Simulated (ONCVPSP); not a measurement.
## Pseudopotential generation for Cf (Z = 98): ONCV, PBEsol, scalar-relativistic.

ONCVPSP 4.0.1 was run on this input:

```
# ATOM AND REFERENCE CONFIGURATION
# atsym  z   nc   nv     iexc    psfile
  Cf 98.00   13    4  -116133      upf
#
#   n    l    f
    1    0    2.00
    2    0    2.00
    2    1    6.00
    3    0    2.00
    3    1    6.00
    3    2   10.00
    4    0    2.00
    4    1    6.00
    4    2   10.00
    4    3   14.00
    5    0    2.00
    5    1    6.00
    5    2   10.00
    5    3   10.00
    6    0    2.00
    6    1    6.00
    7    0    2.00
#
# PSEUDOPOTENTIAL AND OPTIMIZATION
# lmax
    3
#
#   l,   rc,      ep,       ncon, nbas, qcut
    0    2.25    0.00    4    8    6.40
    1    1.80    0.00    4    9    3.80
    2    2.45    0.22    4    8    4.20
    3    0.95    0.00    4    7   12.90
#
# LOCAL POTENTIAL
# lloc, lpopt,  rc(5),   dvloc0
    4    5    0.65    1.00
#
# VANDERBILT-KLEINMAN-BYLANDER PROJECTORs
# l, nproj, debl
    0    3    0.50
    1    2    2.60
    2    2    1.80
    3    2    1.90
#
# MODEL CORE CHARGE
# icmod, fcfact, rcfact
    3    2.25    1.40
#
# LOG DERIVATIVE ANALYSIS
# epsh1, epsh2, depsh
   -4.00    5.00    0.02
#
# OUTPUT GRID
# rlmax, drl
    6.00    0.01
#
# TEST CONFIGURATIONS
# ncnf
    4
# nvcnf
#   n    l    f
    4
    5    3   10.00
    6    0    2.00
    6    1    6.00
    7    0    1.00
#
    4
    5    3   10.00
    6    0    2.00
    6    1    6.00
    7    0    0.00
#
    4
    5    3    9.00
    6    0    2.00
    6    1    6.00
    7    0    0.00
#
    5
    5    3   10.00
    6    0    2.00
    6    1    6.00
    7    0    1.00
    6    2    1.00
#
```

Command:

```bash
oncvpsp.x < Cf.dat > Cf.out
```

The program printed (shortened: citation, most of the input echo, consistency checks and plot data are left out):

```
ONCVPSP  (Optimized Norm-Conservinng Vanderbilt PSeudopotential)
scalar-relativistic version 4.0.1

#   n    l    f        energy (Ha)
    1    0    2.00    -4.9903139E+03
    2    0    2.00    -9.5633777E+02
    2    1    6.00    -7.7405403E+02
    3    0    2.00    -2.4622446E+02
    3    1    6.00    -1.9642877E+02
    3    2   10.00    -1.5772018E+02
    4    0    2.00    -6.4960405E+01
    4    1    6.00    -4.8758601E+01
    4    2   10.00    -3.4025813E+01
    4    3   14.00    -1.8932526E+01
    5    0    2.00    -1.4791643E+01
    5    1    6.00    -9.6325708E+00
    5    2   10.00    -4.6446731E+00
    5    3   10.00    -1.5033682E-01
    6    0    2.00    -2.0718964E+00
    6    1    6.00    -8.8910402E-01
    7    0    2.00    -1.4709584E-01

Reference configufation results
  iterations    33
  all-electron total energy (Ha)   -3.29380111D+04

Begin loop to  construct optimized pseudo wave functions
and semi-local pseudopoentials for all angular momenta

   Wellstate for l =  0  n =  8
     eigenvalue =   0.3529
     asymptotic potential =   0.8529
     half-point radius =  6.9030

Calculating optimized projector #   1

 for l=   0

    Fraction of norm inside rc  0.974447
    Optimizing pswf for qcut=   6.41 a_B^-1,  ecut=  20.53 Ha
    Residual kinetic energy error=  7.34D-08 Ha

    Energy error per electron        Cutoff
         Ha          eV             Ha
         0.01000     0.27211        9.21
         0.00100     0.02721       12.58
         0.00010     0.00272       15.14
         0.00001     0.00027       16.99

Calculating optimized projector #   2

 for l=   0

    Fraction of norm inside rc  0.079602
    Optimizing pswf for qcut=   6.41 a_B^-1,  ecut=  20.53 Ha
    Residual kinetic energy error=  1.41D-07 Ha

    Energy error per electron        Cutoff
         Ha          eV             Ha
         0.01000     0.27211        6.80
         0.00100     0.02721       11.43
         0.00010     0.00272       14.62
         0.00001     0.00027       16.98

Calculating optimized projector #   3

 for l=   0

    Fraction of norm inside rc  0.090856
    Optimizing pswf for qcut=   6.41 a_B^-1,  ecut=  20.53 Ha
    Residual kinetic energy error=  2.59D-07 Ha

    Energy error per electron        Cutoff
         Ha          eV             Ha
         0.01000     0.27211        7.84
         0.00100     0.02721       12.14
         0.00010     0.00272       15.27
         0.00001     0.00027       17.61

   Wellstate for l =  1  n =  8
     eigenvalue =   1.7109
     asymptotic potential =   2.2109
     half-point radius =  3.9624

Calculating optimized projector #   1

 for l=   1

    Fraction of norm inside rc  0.650183
    Optimizing pswf for qcut=   3.80 a_B^-1,  ecut=   7.22 Ha
    Residual kinetic energy error=  6.95D-03 Ha

    Energy error per electron        Cutoff
         Ha          eV             Ha
         0.01000     0.27211        5.12
         0.00100     0.02721       54.45
         0.00010     0.00272       84.08
         0.00001     0.00027      108.68

Calculating optimized projector #   2

 for l=   1

    Fraction of norm inside rc  0.079229
    Optimizing pswf for qcut=   3.80 a_B^-1,  ecut=   7.22 Ha
    Residual kinetic energy error=  8.05D-03 Ha

    Energy error per electron        Cutoff
         Ha          eV             Ha
         0.01000     0.27211        5.90
         0.00100     0.02721       19.80
         0.00010     0.00272       54.97
         0.00001     0.00027       88.86

WARNING wellstate: moderately localized bound state found for n= 6 l=  2
WARNING scattering state with energy  0.05000000
WARNING will be used for the first projector

   Wellstate for l =  2  n =  6
     eigenvalue =   0.0500
     asymptotic potential =   0.5500
     half-point radius =  4.0480

   Wellstate for l =  2  n =  8
     eigenvalue =   1.8500
     asymptotic potential =   2.3500
     half-point radius =  4.6263

Calculating optimized projector #   1

 for l=   2

    Fraction of norm inside rc  0.514478
    Optimizing pswf for qcut=   4.20 a_B^-1,  ecut=   8.83 Ha
    Residual kinetic energy error=  6.92D-06 Ha

    Energy error per electron        Cutoff
         Ha          eV             Ha
         0.01000     0.27211        4.55
         0.00100     0.02721        6.20
         0.00010     0.00272        7.43
         0.00001     0.00027        9.29

Calculating optimized projector #   2

 for l=   2

    Fraction of norm inside rc  0.145641
    Optimizing pswf for qcut=   4.20 a_B^-1,  ecut=   8.83 Ha
    Residual kinetic energy error=  1.30D-04 Ha

    Energy error per electron        Cutoff
         Ha          eV             Ha
         0.01000     0.27211        5.45
         0.00100     0.02721        7.09
         0.00010     0.00272        9.80
         0.00001     0.00027       29.51

   Wellstate for l =  3  n =  6
     eigenvalue =   1.7497
     asymptotic potential =   2.2497
     half-point radius =  2.7158

Calculating optimized projector #   1

 for l=   3

    Fraction of norm inside rc  0.391701
    Optimizing pswf for qcut=  12.88 a_B^-1,  ecut=  82.94 Ha
    Residual kinetic energy error=  1.06D-03 Ha

    Energy error per electron        Cutoff
         Ha          eV             Ha
         0.01000     0.27211       67.31
         0.00100     0.02721       83.70
         0.00010     0.00272      200.08
         0.00001     0.00027      236.10

Calculating optimized projector #   2

 for l=   3

    Fraction of norm inside rc  0.091273
    Optimizing pswf for qcut=  12.88 a_B^-1,  ecut=  82.94 Ha
    Residual kinetic energy error=  6.00D-04 Ha

    Energy error per electron        Cutoff
         Ha          eV             Ha
         0.01000     0.27211       62.34
         0.00100     0.02721       79.74
         0.00010     0.00272      107.00
         0.00001     0.00027      211.32

Construct Vanderbilt / Kleinmman-Bylander projectors

B matrix Hermiticity error, ll=   0
   1   2    2.0889E-04
   1   3   -2.6888E-04
   2   3    1.7739E-05

  Orthonormal projector coefficients  3.2757E+01  5.0343E+00  9.1481E-01

B matrix Hermiticity error, ll=   1
   1   2   -3.3523E-04

  Orthonormal projector coefficients  2.2887E+01  2.5904E+00

B matrix Hermiticity error, ll=   2
   1   2   -1.3927E-04

  Orthonormal projector coefficients  1.0305E+01  5.4873E-01

B matrix Hermiticity error, ll=   3
   1   2    4.7721E-04

  Orthonormal projector coefficients  1.2096E+01  6.5770E+00

Model core correction analysis
  based on d2Exc/dn_idn_j

d2excae - all-electron derivatives

   -1.474177D-02   -1.439543D-02   -1.081954D-02   -2.014190D-03
   -1.439529D-02   -2.080089D-02   -1.638599D-02   -1.160728D-03
   -1.081936D-02   -1.638594D-02   -1.882497D-02   -3.354098D-03
   -2.013707D-03   -1.160598D-03   -3.353366D-03   -2.658958D-02

d2excps - pseudofunction derivatives with no core correction

   -2.630156D-02   -2.274467D-02   -1.466635D-02   -2.582157D-03
   -2.274470D-02   -2.364220D-02   -1.730621D-02   -1.433522D-03
   -1.466630D-02   -1.730613D-02   -1.913316D-02   -3.464812D-03
   -2.581695D-03   -1.433306D-03   -3.464076D-03   -2.660801D-02

rms 2nd derivative error    4.425273E-03

rmatch, rhocmatch    0.9760   14.1489

Teter function model core charge with specified parameters

d2excps - pseudofunction derivatives with core correction

   -2.031969D-02   -1.830178D-02   -1.284265D-02   -2.282353D-03
   -1.830175D-02   -1.950900D-02   -1.562400D-02   -1.176520D-03
   -1.284251D-02   -1.562389D-02   -1.829946D-02   -3.377188D-03
   -2.281872D-03   -1.176386D-03   -3.376454D-03   -2.658916D-02

rms 2nd derivative error    2.137043E-03

Pseudoatom total energy -127.441615

Diagnostic tests using Vanderbilt-Kleinman-Bylander pseudopotentials
  1 or more projectors used as specified by nproj input data

   l    rcore       rmatch      e in        delta e   norm test  slope test

   0   2.2550493   2.3235174  -2.0718964   0.0000006   1.0001980   1.0001853
   0   2.2550493   2.3235174  -0.1470958   0.0000006   1.0000218   1.0000235
   0   2.2550493   2.3235174   0.3529042  -0.0000018   1.0001920   1.0001920

   1   1.8073021   1.8621757  -0.8891040  -0.0000067   1.0001033   1.0001187
   1   1.8073021   1.8621757   1.7108960   0.0000164   1.0004903   1.0004903

   2   2.4520412   2.5264905   0.0500000   0.0000013   1.0000711   1.0000711
   2   2.4520412   2.5264905   1.8500000   0.0000171   1.0002421   1.0002421

   3   0.9528989   0.9818309  -0.1503368   0.0002475   1.0003127   1.0003171
   3   0.9528989   0.9818309   1.7496632   0.0002352   1.0007174   1.0007174

 Testing for bound ghosts
   n   l    E NL Schr. Eq   E Basis Diag.   E Cutoff

       0                      -40.215945     69.16  WARNING - GHOST(-)
   1   0       -2.071896       -2.071879     69.16
   2   0       -0.147095       -0.126214     69.16

       1                      -21.644781    120.93  WARNING - GHOST(-)
   2   1       -0.889111       -0.888893    120.93

       2                      -10.005736     57.17  WARNING - GHOST(-)
   3   2       -0.028669       -0.015071     57.17

   4   3       -0.150089       -0.113293    324.94

 Testing for highly-localized positive-energy ghosts
       l    <radius>/rc     E Basis Diag.   E Cutoff

       0        0.192975        1.246874     69.16  WARNING - GHOST(+)

       1        0.689277        5.311229    120.93  WARNING - GHOST(+)

Test configuration 0

   n   l     f        eae           eps        diff
   1   0  2.0000-4990.31391204
   2   0  2.0000 -956.33777242
   2   1  6.0000 -774.05402906
   3   0  2.0000 -246.22445832
   3   1  6.0000 -196.42877487
   3   2 10.0000 -157.72018326
   4   0  2.0000  -64.96040463
   4   1  6.0000  -48.75860106
   4   2 10.0000  -34.02581310
   4   3 14.0000  -18.93252619
   5   0  2.0000  -14.79164320
   5   1  6.0000   -9.63257085
   5   2 10.0000   -4.64467314
   5   3 10.0000   -0.15033682   -0.15008930    2.48D-04
   6   0  2.0000   -2.07189639   -2.07189582    5.73D-07
   6   1  6.0000   -0.88910402   -0.88911072   -6.70D-06
   7   0  2.0000   -0.14709584   -0.14709523    6.15D-07

    Total energies and differences
      AE_ref= -3.29380111D+04  AE_tst= -3.29380111D+04  dif=  0.00D+00
      PS_ref= -1.27441615D+02  PS_tst= -1.27441615D+02  dif=  3.69D-13
      PSP excitation error= -3.69D-13

Test configuration 1

   n   l     f        eae           eps        diff
   1   0  2.0000-4990.55794299
   2   0  2.0000 -956.58085588
   2   1  6.0000 -774.29712975
   3   0  2.0000 -246.46670416
   3   1  6.0000 -196.67101558
   3   2 10.0000 -157.96244831
   4   0  2.0000  -65.20278365
   4   1  6.0000  -49.00100196
   4   2 10.0000  -34.26820697
   4   3 14.0000  -19.17482973
   5   0  2.0000  -15.03413590
   5   1  6.0000   -9.87527267
   5   2 10.0000   -4.88777592
   5   3 10.0000   -0.39412557   -0.39397363    1.52D-04
   6   0  2.0000   -2.31756154   -2.31730528    2.56D-04
   6   1  6.0000   -1.13438477   -1.13427571    1.09D-04
   7   0  1.0000   -0.34345723   -0.34344172    1.55D-05

    Total energies and differences
      AE_ref= -3.29380111D+04  AE_tst= -3.29377680D+04  dif=  2.43D-01
      PS_ref= -1.27441615D+02  PS_tst= -1.27198290D+02  dif=  2.43D-01
      PSP excitation error= -1.83D-04

Test configuration 2

   n   l     f        eae           eps        diff
   1   0  2.0000-4990.83965396
   2   0  2.0000 -956.86105625
   2   1  6.0000 -774.57734998
   3   0  2.0000 -246.74560870
   3   1  6.0000 -196.94991037
   3   2 10.0000 -158.24138098
   4   0  2.0000  -65.48187801
   4   1  6.0000  -49.28012435
   4   2 10.0000  -34.54731541
   4   3 14.0000  -19.45380052
   5   0  2.0000  -15.31333573
   5   1  6.0000  -10.15475671
   5   2 10.0000   -5.16779765
   5   3 10.0000   -0.67445163   -0.67448492   -3.33D-05
   6   0  2.0000   -2.60068103   -2.60008757    5.93D-04
   6   1  6.0000   -1.41528223   -1.41497222    3.10D-04

    Total energies and differences
      AE_ref= -3.29380111D+04  AE_tst= -3.29373181D+04  dif=  6.93D-01
      PS_ref= -1.27441615D+02  PS_tst= -1.26748105D+02  dif=  6.94D-01
      PSP excitation error= -4.79D-04

Test configuration 3

   n   l     f        eae           eps        diff
   1   0  2.0000-4991.41110265
   2   0  2.0000 -957.44134570
   2   1  6.0000 -775.15722098
   3   0  2.0000 -247.33504686
   3   1  6.0000 -197.53935663
   3   2 10.0000 -158.83055368
   4   0  2.0000  -66.06965313
   4   1  6.0000  -49.86750709
   4   2 10.0000  -35.13468413
   4   3 14.0000  -20.04218894
   5   0  2.0000  -15.89790116
   5   1  6.0000  -10.73573795
   5   2 10.0000   -5.74137127
   5   3  9.0000   -1.20850870   -1.20866738   -1.59D-04
   6   0  2.0000   -3.11971606   -3.12421871   -4.50D-03
   6   1  6.0000   -1.89221329   -1.89240333   -1.90D-04

    Total energies and differences
      AE_ref= -3.29380111D+04  AE_tst= -3.29363803D+04  dif=  1.63D+00
      PS_ref= -1.27441615D+02  PS_tst= -1.25811906D+02  dif=  1.63D+00
      PSP excitation error=  1.13D-03

Test configuration 4

   n   l     f        eae           eps        diff
   1   0  2.0000-4990.31091966
   2   0  2.0000 -956.33351271
   2   1  6.0000 -774.04975879
   3   0  2.0000 -246.22049591
   3   1  6.0000 -196.42481784
   3   2 10.0000 -157.71611622
   4   0  2.0000  -64.95642475
   4   1  6.0000  -48.75458918
   4   2 10.0000  -34.02176219
   4   3 14.0000  -18.92852034
   5   0  2.0000  -14.78727777
   5   1  6.0000   -9.62799227
   5   2 10.0000   -4.63957144
   5   3 10.0000   -0.14455974   -0.14501539   -4.56D-04
   6   0  2.0000   -2.06480547   -2.06549075   -6.85D-04
   6   1  6.0000   -0.88352114   -0.88335633    1.65D-04
   7   0  1.0000   -0.14811839   -0.14823832   -1.20D-04
   6   2  1.0000   -0.02971491   -0.02963492    8.00D-05

    Total energies and differences
      AE_ref= -3.29380111D+04  AE_tst= -3.29378928D+04  dif=  1.18D-01
      PS_ref= -1.27441615D+02  PS_tst= -1.27323038D+02  dif=  1.19D-01
      PSP excitation error= -2.50D-04
```

Note: ghosts flagged at negative energy: s at -1094.3 eV, p at -589.0 eV, d at -272.3 eV; GHOST(+) flagged for s at 33.9 eV, p at 144.5 eV. A true bound ghost makes a file unfit for plane-wave use.

The run took about 8.7 s on one core of a shared server CPU.
